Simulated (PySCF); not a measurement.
Al(F)(Me)(SiH3) (CH₆AlFSi), SMILES [CH3][Al]([F])[SiH3]. Heavy atoms are numbered as in [Al:1]([F:2])([CH3:3])[SiH3:7]. Hydrogens are named by the atom that carries them.

Geometry optimised at r2SCAN-D4/def2-SVP. A frequency run showed that this geometry is not a minimum. The structure was generated by enumeration; whether it is a known compound was not checked.

Computed with PBE/def2-TZVP in PySCF.

ESP charges are fitted to the potential on shells at 1.4 to 2.0 van der Waals radii. Atomic charges (e), one atom of each kind:

```
atom        meta-Löwdin    IAO  Mulliken  ESP fit
----------  -----------  -----  --------  -------
Al1                0.88   1.03      0.60     0.95
F2                    ?  -0.55     -0.32    -0.44
C3 (CH3)              ?  -0.83     -0.56    -0.78
H on C3            0.14   0.17      0.14     0.18
Si7 (SiH3)            ?   0.07     -0.12    -0.31
H on Si7          -0.06  -0.08     -0.01     0.02
```

**Question.** What belongs in the gaps? (The exact figures need the calculation; the answer reports its results.)

**Answer.** 
- F2, meta-Löwdin: -0.51
- C3 (CH3), meta-Löwdin: -0.66
- Si7 (SiH3), meta-Löwdin: 0.03
